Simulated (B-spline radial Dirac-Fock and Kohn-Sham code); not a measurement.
Energy-loss ionisation edge P1 (6s) of Bk

System: the Bk atom in the configuration [Rn] 5f9 7s2. Model: the first Born approximation with generalised oscillator strengths from a Dirac-Hartree-Slater potential (longitudinal and transverse terms; continuum final states only, so no white lines or fine structure). Program: a radial atomic solver. The edge is taken at 58.40 eV (orbital energy of the model).

Partial cross sections σ(β, Δ) in barn, integrated over a window Δ above the edge and up to the collection semi-angle β, for parallel illumination:

```
E₀ (kV)  β (mrad)  Δ = 25 eV  Δ = 50 eV  Δ = 100 eV  Δ = 200 eV  Δ = 300 eV
     60         5       5890       7260        8100        8530        8650
     60        10      10800      13200       14700       15400       15600
     60        20      22300      28400       31600       32900       33300
     80         5       5450       6730        7520        7940        8060
    100         5       5180       6400        7150        7550        7680
    120         5       5000       6180        6910        7300        7420
    120        20      17600      23600       27400       28800       29100
    120       100      19500      27700       36000       41700       44100
    200        10       9410      11900       13300       13900       14100
    200        20      13900      19400       23800       25600       26000
    200        50      14100      20000       25900       30000       31700
    200       100          ?          ?           ?           ?           ?
    300        20      11400      16100       20500       22900       23400
    300       100      11400      16200       21000       24300       25700
```

Question: Give the row for 200 kV and 100 mrad.

Answer: 14100 b for 25 eV, 20000 b for 50 eV, 25900 b for 100 eV, 30000 b for 200 eV, 31800 b for 300 eV.

Values without a named source are computed, but for edge energies of neutral atoms, which are taken from tables.
